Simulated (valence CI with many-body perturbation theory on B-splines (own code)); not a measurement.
Th77+: electric-dipole lines

Level of theory: relativistic CI+MBPT: three valence electrons over a frozen Dirac-Fock core [Ne], a basis of 11 s, 11 p, 10 d, 8 f, 5 g, 2 h functions for each j, with the one-electron correlation potential Σ1, the two-electron term Σ2, the three-electron term Σ3, Breit, model QED; selected CI, second order for the rest, scaled by the run's own slope (own B-spline code, finite nucleus).

No measured spectrum was set against this ion. As an estimate, large intervals hold to a few tenths of a per cent, small ones and those within an open d or f shell to about a per cent.

Lines 201 to 250 of 579 in falling wavelength, among levels below 394.27 Ry, chosen from the strongest by gf and those to the six lowest levels. Wavelengths and rates use the calculated energies. Electric multipoles are in the length gauge, E1 and E2 with the static RPA response of the core. Weak lines are less certain than strong ones. Lines between different terms over intervals too small for the method are left out, as are lines whose strength nearly cancels.

Levels are named by their leading jj configuration (3d3/2^4 stands for four electrons in 3d with j = 3/2), which in mixed levels can hold well under half, so a name can repeat and another be missing. Letters in brackets count levels of one name in rising energy.

```tsv
λ vac (nm)	Upper	Lower	A (s⁻¹)	S (a.u.) with core polarisation	S without
2.348	(3p3/2 3d5/2^2) J=3/2 [b]	(3p3/2^2 3d5/2) J=1/2	3.34e+11	8.53e-03	8.62e-03
2.343	(3s 3p1/2 3d5/2) J=5/2 [b]	(3s 3p1/2 3p3/2) J=3/2 [a]	6.23e+09	2.37e-04	2.40e-04
2.324	(3s 3p1/2 3d5/2) J=3/2	(3s 3p1/2 3p3/2) J=3/2 [a]	8.23e+10	2.04e-03	2.06e-03
1.744	(3s^2 3p3/2) J=3/2	(3s 3p1/2^2) J=1/2	4.65e+09	4.87e-05	4.93e-05
1.106	(3p3/2^2 3d5/2) J=7/2	(3s 3p3/2 3d5/2) J=5/2 [b]	3.41e+12	1.82e-02	1.84e-02
1.095	(3p3/2 3d3/2 3d5/2) J=7/2 [a]	(3s 3d3/2 3d5/2) J=7/2 [b]	1.28e+12	6.63e-03	6.71e-03
1.091	(3s 3p1/2 3p3/2) J=3/2 [a]	(3s^2 3p1/2) J=1/2	9.20e+10	2.36e-04	2.38e-04
1.091	(3p3/2 3d5/2^2) J=5/2 [a]	(3s 3d5/2^2) J=3/2	3.75e+12	1.44e-02	1.46e-02
1.087	(3p3/2 3d3/2 3d5/2) J=3/2 [a]	(3s 3d3/2 3d5/2) J=3/2 [b]	2.56e+12	6.49e-03	6.57e-03
1.087	(3p3/2^2 3d5/2) J=1/2	(3s 3p3/2 3d5/2) J=3/2 [b]	5.96e+12	7.56e-03	7.65e-03
1.087	(3p3/2 3d3/2 3d5/2) J=5/2 [b]	(3s 3d3/2 3d5/2) J=3/2 [b]	1.37e+12	5.22e-03	5.29e-03
1.086	(3p3/2^2 3d3/2) J=1/2	(3s 3p3/2 3d3/2) J=1/2 [c]	7.18e+12	9.08e-03	9.19e-03
1.084	(3s 3p3/2 3d5/2) J=5/2 [a]	(3s^2 3d5/2) J=5/2	2.14e+12	8.07e-03	8.17e-03
1.083	(3p3/2 3d5/2^2) J=5/2 [a]	(3s 3d5/2^2) J=7/2	3.28e+12	1.23e-02	1.25e-02
1.083	(3p1/2 3p3/2 3d5/2) J=7/2 [a]	(3s 3p1/2 3d5/2) J=5/2 [b]	6.89e+11	3.46e-03	3.50e-03
1.081	(3p3/2 3d5/2^2) J=7/2 [a]	(3s 3d5/2^2) J=7/2	2.16e+12	1.08e-02	1.09e-02
1.080	(3p3/2^2 3d5/2) J=7/2	(3s 3p3/2 3d5/2) J=7/2 [b]	2.79e+12	1.39e-02	1.41e-02
1.080	(3p3/2^2 3d5/2) J=9/2	(3s 3p3/2 3d5/2) J=7/2 [b]	1.22e+13	7.55e-02	7.64e-02
1.080	(3p3/2 3d3/2 3d5/2) J=5/2 [a]	(3s 3d3/2 3d5/2) J=5/2 [b]	1.29e+12	4.81e-03	4.87e-03
1.078	(3p3/2 3d3/2 3d5/2) J=5/2 [b]	(3s 3d3/2 3d5/2) J=5/2 [b]	4.44e+12	1.65e-02	1.67e-02
1.077	(3s 3p3/2^2) J=5/2	(3s^2 3p3/2) J=3/2	4.06e+12	1.51e-02	1.52e-02
1.077	(3p3/2 3d5/2^2) J=9/2	(3s 3d5/2^2) J=7/2	4.05e+12	2.50e-02	2.53e-02
1.076	(3p3/2^2 3d3/2) J=7/2	(3s 3p3/2 3d3/2) J=5/2 [b]	1.87e+13	9.21e-02	9.33e-02
1.076	(3p3/2 3d3/2 3d5/2) J=9/2 [a]	(3s 3d3/2 3d5/2) J=7/2 [a]	7.02e+12	4.32e-02	4.37e-02
1.075	(3p3/2^2 3d3/2) J=3/2 [a]	(3s 3p3/2 3d3/2) J=3/2 [b]	4.16e+12	1.02e-02	1.03e-02
1.074	(3p1/2 3p3/2^2) J=3/2	(3s 3p1/2 3p3/2) J=1/2	6.60e+12	1.62e-02	1.64e-02
1.074	(3p1/2 3p3/2 3d5/2) J=3/2 [a]	(3s 3p1/2 3d5/2) J=3/2	4.83e+12	1.18e-02	1.19e-02
1.074	(3p3/2 3d5/2^2) J=5/2 [a]	(3s 3d5/2^2) J=5/2	4.46e+12	1.63e-02	1.65e-02
1.073	(3p3/2 3d3/2 3d5/2) J=11/2	(3s 3d3/2 3d5/2) J=9/2	1.62e+13	1.18e-01	1.20e-01
1.073	(3p3/2^2 3d5/2) J=1/2	(3s 3p3/2 3d5/2) J=1/2	2.58e+12	3.14e-03	3.18e-03
1.072	(3p3/2 3d3/2 3d5/2) J=7/2 [b]	(3s 3d3/2 3d5/2) J=5/2 [b]	7.34e+12	3.57e-02	3.61e-02
1.072	(3p3/2 3d3/2 3d5/2) J=7/2 [b]	(3s 3d3/2 3d5/2) J=7/2 [b]	5.83e+12	2.83e-02	2.87e-02
1.071	(3p1/2 3p3/2 3d5/2) J=7/2 [a]	(3s 3p1/2 3d5/2) J=7/2	8.09e+11	3.93e-03	3.98e-03
1.071	(3p3/2 3d5/2^2) J=7/2 [a]	(3s 3d5/2^2) J=5/2	8.24e+12	4.00e-02	4.05e-02
1.070	(3p3/2 3d5/2^2) J=11/2	(3s 3d5/2^2) J=9/2	1.07e+13	7.74e-02	7.84e-02
1.070	(3s 3p3/2 3d5/2) J=3/2 [a]	(3s^2 3d5/2) J=5/2	1.42e+12	3.43e-03	3.48e-03
1.069	(3p1/2 3p3/2^2) J=5/2	(3s 3p1/2 3p3/2) J=3/2 [b]	3.52e+12	1.28e-02	1.29e-02
1.068	(3p3/2 3d3/2^2) J=5/2	(3s 3d3/2^2) J=5/2	3.20e+12	1.15e-02	1.17e-02
1.067	(3p3/2 3d3/2^2) J=7/2	(3s 3d3/2^2) J=5/2	1.93e+13	9.26e-02	9.38e-02
1.066	(3p3/2 3d5/2^2) J=3/2 [a]	(3s 3d5/2^2) J=1/2	6.16e+12	1.48e-02	1.49e-02
1.066	(3p1/2 3p3/2 3d5/2) J=5/2 [a]	(3s 3p1/2 3d5/2) J=5/2 [b]	3.85e+12	1.38e-02	1.40e-02
1.066	(3p3/2 3d5/2^2) J=1/2	(3s 3d5/2^2) J=3/2	1.15e+13	1.38e-02	1.40e-02
1.066	(3p3/2^2 3d3/2) J=5/2	(3s 3p3/2 3d3/2) J=3/2 [b]	1.20e+13	4.32e-02	4.37e-02
1.066	(3p3/2^2 3d5/2) J=5/2 [a]	(3s 3p3/2 3d5/2) J=3/2 [b]	9.34e+12	3.35e-02	3.39e-02
1.065	(3p3/2 3d3/2 3d5/2) J=7/2 [a]	(3s 3d3/2 3d5/2) J=5/2 [a]	6.39e+12	3.04e-02	3.08e-02
1.064	(3p3/2 3d3/2 3d5/2) J=5/2 [c]	(3s 3d3/2 3d5/2) J=3/2 [b]	3.76e+12	1.34e-02	1.36e-02
1.064	(3p1/2 3p3/2 3d5/2) J=9/2	(3s 3p1/2 3d5/2) J=7/2	4.33e+12	2.58e-02	2.61e-02
1.064	(3p1/2 3p3/2 3d3/2) J=5/2 [a]	(3s 3p1/2 3d3/2) J=5/2	2.03e+12	7.22e-03	7.31e-03
1.064	(3p3/2 3d3/2 3d5/2) J=7/2 [b]	(3s 3d3/2 3d5/2) J=9/2	1.96e+12	9.30e-03	9.42e-03
1.063	(3p1/2 3p3/2 3d3/2) J=5/2 [b]	(3s 3p1/2 3d3/2) J=3/2 [b]	7.08e+12	2.52e-02	2.55e-02
```

Run time: a run of the calculation behind this needed 54 s on one thread of Arm Neoverse V2. The host was shared, so the time is rough.
